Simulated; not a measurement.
Relaxation of ReO3(CH3) (CH3O3Re) with RKS PBE0-D4/def2-SVP.

```sh
$ dft run in.yaml --threads 4 --pin off --events-out ev --progress --plain --max-ram 3916MiB
```

```yaml
crystal:
  periodic: [false, false, false]
  atoms:
    - {symbol: Re, position_ang: [0.551700, 0.960100, 0.377620]}
    - {symbol: O, position_ang: [0.339010, 0.644140, 1.985910]}
    - {symbol: O, position_ang: [2.002260, 0.597910, -0.327430]}
    - {symbol: O, position_ang: [-0.460790, 2.030220, -0.371790]}
    - {symbol: C, position_ang: [-0.482230, -0.838940, -0.329950]}
    - {symbol: H, position_ang: [-0.013720, -1.717240, 0.116230]}
    - {symbol: H, position_ang: [-0.405500, -0.889100, -1.416870]}
    - {symbol: H, position_ang: [-1.530730, -0.787100, -0.033720]}
basis:
  gaussian: {orbitals: def2-SVP}
hamiltonian: {xc: pbe0, dispersion: d4}
scf: {omitted_lower_state_checks: [starts]}
output: {orbitals: {seedname: orbitals}}
relax: {f_tol: 0.02, max_steps: 100}
```

Run time 14 s (4 threads of Arm Neoverse V1 on a shared host).

Positions (Å) and forces (eV/Å) at steps 1, 2, 3, 4, 5, 6 of 6:

```xyz
8
step=1 energy=-9345.5310 eV
Re    0.552    0.960    0.378   -2.296   -4.013   -1.588
O     0.339    0.644    1.986   -0.142   -0.106    4.014
O     2.002    0.598   -0.327    3.746   -0.217   -1.391
O    -0.461    2.030   -0.372   -2.002    3.134   -1.508
C    -0.482   -0.839   -0.330    0.546    0.941    0.374
H    -0.014   -1.717    0.116    0.239   -0.081    0.186
H    -0.406   -0.889   -1.417    0.111    0.161   -0.247
H    -1.531   -0.787   -0.034   -0.203    0.183    0.161
8
step=2 energy=-9346.1996 eV
Re    0.460    0.800    0.315    0.800    1.393    0.545
O     0.366    0.694    2.032    0.122    0.181   -1.411
O     2.056    0.646   -0.316   -1.293    0.213    0.573
O    -0.445    2.101   -0.363    0.817   -1.009    0.599
C    -0.493   -0.858   -0.337   -0.145   -0.255   -0.099
H    -0.003   -1.721    0.124   -0.007   -0.254   -0.004
H    -0.402   -0.882   -1.428   -0.079   -0.136   -0.200
H    -1.539   -0.780   -0.026   -0.215   -0.134   -0.002
8
step=3 energy=-9346.2718 eV
Re    0.471    0.820    0.322    0.119    0.201    0.088
O     0.353    0.719    2.018    0.105    0.167   -0.272
O     2.054    0.650   -0.285   -0.224    0.175    0.175
O    -0.413    2.103   -0.369    0.252   -0.107    0.186
C    -0.491   -0.854   -0.336   -0.223   -0.382   -0.159
H     0.010   -1.740    0.087   -0.043    0.013   -0.037
H    -0.445   -0.881   -1.436   -0.025   -0.030    0.046
H    -1.540   -0.816   -0.001    0.038   -0.036   -0.028
8
step=4 energy=-9346.2900 eV
Re    0.461    0.802    0.315    0.203    0.355    0.136
O     0.385    0.787    2.007   -0.071   -0.109    0.155
O     2.058    0.710   -0.242    0.121   -0.118   -0.106
O    -0.356    2.135   -0.337   -0.155    0.043   -0.117
C    -0.511   -0.890   -0.350   -0.050   -0.087   -0.035
H    -0.003   -1.776    0.063   -0.048    0.000   -0.037
H    -0.476   -0.911   -1.451   -0.026   -0.041    0.037
H    -1.557   -0.857   -0.005    0.026   -0.044   -0.033
8
step=5 energy=-9346.2983 eV
Re    0.470    0.819    0.322   -0.003    0.000   -0.008
O     0.378    0.774    2.017    0.002    0.001   -0.053
O     2.064    0.697   -0.252   -0.052    0.004    0.020
O    -0.371    2.133   -0.348    0.030   -0.044    0.023
C    -0.507   -0.882   -0.347    0.008    0.012    0.008
H    -0.006   -1.773    0.062    0.008    0.006    0.005
H    -0.475   -0.910   -1.447    0.006    0.011    0.000
H    -1.554   -0.856   -0.007    0.002    0.010    0.006
8
step=6 energy=-9346.2985 eV
Re    0.470    0.817    0.321   -0.001   -0.007    0.004
O     0.376    0.773    2.015    0.000    0.000   -0.005
O     2.062    0.695   -0.252   -0.002    0.000    0.000
O    -0.370    2.131   -0.348    0.000   -0.001   -0.001
C    -0.507   -0.882   -0.347    0.004    0.009    0.001
H    -0.004   -1.772    0.062    0.001    0.000    0.001
H    -0.475   -0.907   -1.447   -0.001   -0.001   -0.003
H    -1.553   -0.855   -0.005   -0.001    0.000    0.001
```

In the def2 sets Re takes a core potential; there is no spin–orbit coupling.
